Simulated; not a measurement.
## Nudged elastic band run: AsH3N

input.yaml

```yaml
crystal:
  periodic: [false, false, false]
  atoms:
    - { symbol: "N", position_ang: [-0.218918, -0.569495, 0.260638] }
    - { symbol: As, position_ang: [0.968696, 0.861395, 0.249164] }
    - { symbol: H, position_ang: [0.216722, -1.477787, 0.404444] }
    - { symbol: H, position_ang: [-0.918444, -0.610882, -0.476807] }
    - { symbol: H, position_ang: [-0.048066, 1.796769, -0.43744] }
magnetization:
  spin_polarized: true
  initial_magnetization: 1
basis:
  gaussian: { orbitals: def2-TZVP }
hamiltonian:
  xc: pbe
neb:
  order_check: false
  images: 5
  f_tol: 0.05
  max_iterations: 60
  initial_path: idpp
  final_atoms:
    - { symbol: "N", position_ang: [-0.02260568, -0.65551311, -0.09587875] }
    - { symbol: As, position_ang: [0.90824978, 0.88801088, 0.36017587] }
    - { symbol: H, position_ang: [0.15917542, -1.45275636, 0.50979259] }
    - { symbol: H, position_ang: [-1.014422, -0.56854163, -0.30353772] }
    - { symbol: H, position_ang: [-0.03040753, 1.78880021, -0.470553] }
```

Run as:

```bash
$ dft run input.yaml --threads 2 --pin off --max-ram 3072MiB --backend cpu --events-out ev --progress --plain --runs-dir out
```

Output, in part (warnings, iteration lines, the closing report on the highest movable image, with atoms numbered from 0):

```
NEB end point (image 0): max|allowed force component| = 7.958e-3 eV/Å (the criterion of neb.relax_end_points is 1.000e-2)
NEB end point (image 6): max|allowed force component| = 8.990e-3 eV/Å (the criterion of neb.relax_end_points is 1.000e-2)
NEB iter   1: max|band force component| = 4.254e-1 eV/Å  barrier→ = 0.0304 eV  barrier← = 0.0304 eV  CI = image 3  Δτ_max = 0.0110 Å  (208 SCF iters)
NEB iter   2: max|band force component| = 1.716e-1 eV/Å  barrier→ = 0.0254 eV  barrier← = 0.0254 eV  CI = image 3  Δτ_max = 0.0064 Å  (165 SCF iters)
NEB iter   3: max|band force component| = 1.322e-2 eV/Å  barrier→ = 0.0244 eV  barrier← = 0.0244 eV  CI = image 3  Δτ_max = 0.0000 Å  (319 SCF iters)
Total energy: -62369.13005965 eV, -2292.0232543774 hartree
Atom 0 at    -0.055057    -0.611027     0.001099 Å, force     0.003024     0.013206     0.001046 eV/Å
Atom 1 at     0.829917     0.921712     0.506364 Å, force     0.011487     0.002107     0.007757 eV/Å
Atom 2 at     0.287595    -1.517995     0.291872 Å, force    -0.001164    -0.003607    -0.000528 eV/Å
Atom 3 at    -0.891786    -0.626429    -0.567142 Å, force    -0.007257    -0.002639    -0.004672 eV/Å
Atom 4 at    -0.170679     1.833739    -0.232194 Å, force    -0.006090    -0.009067    -0.003604 eV/Å
Dipole moment:    -0.173784    -0.259376    -0.101732 e Å
```

It converged. A vibrational analysis at the climbing image gives one clearly imaginary mode, 350i cm⁻¹: a first-order saddle point.

Final band (atoms are numbered from 1 in the order of the input):

```json
{"image": "0", "path coordinate (Å)": "0.00", "energy (eV)": "0.000", "height of N1 over the plane of its neighbours (Å)": "-0.29"}
{"image": "1", "path coordinate (Å)": "0.09", "energy (eV)": "0.007", "height of N1 over the plane of its neighbours (Å)": "-0.20"}
{"image": "2", "path coordinate (Å)": "0.17", "energy (eV)": "0.019", "height of N1 over the plane of its neighbours (Å)": "-0.10"}
{"image": "3", "path coordinate (Å)": "0.26", "energy (eV)": "0.024", "height of N1 over the plane of its neighbours (Å)": "0.00"}
{"image": "4", "path coordinate (Å)": "0.34", "energy (eV)": "0.019", "height of N1 over the plane of its neighbours (Å)": "0.10"}
{"image": "5", "path coordinate (Å)": "0.43", "energy (eV)": "0.007", "height of N1 over the plane of its neighbours (Å)": "0.19"}
{"image": "6", "path coordinate (Å)": "0.51", "energy (eV)": "0.000", "height of N1 over the plane of its neighbours (Å)": "0.28"}
```

The run took 32 s on 2 threads of Arm Neoverse V1, with other jobs on the host, peak memory 0.16 GiB.
